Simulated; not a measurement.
Values are calculated unless marked as measured or tabulated.
Q: Species: the lawrencium ion Lr98+. Configuration: [He] 2s2 2p1. Code: a radial shooting solver on a logarithmic mesh with Libxc functionals. Model: non-relativistic Kohn-Sham, LB94 model potential, spin-polarised, spherical densities, point nucleus; open shells are filled with parallel spins first (spin-orbit coupling, left out, can overturn this in heavy ions); relativity is left out, which matters for an element this heavy. Some entries of the table are withheld. Estimate them.

orbital  occ.  eigenvalue (eV)  <r^2> (bohr^2)
1s down     1              (1)       0.0002855
1s up       1              (2)       0.0002856
2s up       1        -34159.22        0.004102
2s down     1        -34095.66        0.004108
2p up       1              (3)        0.002962
2p down     0              (4)        0.002964

A: 
(1) 1s down eigenvalue (eV): -140544.1
(2) 1s up eigenvalue (eV): -140529.6
(3) 2p up eigenvalue (eV): -33897.12
(4) 2p down eigenvalue (eV): -33838.11

Run time: the calculation behind this took 0.05 s of wall time on one thread (processor not recorded).
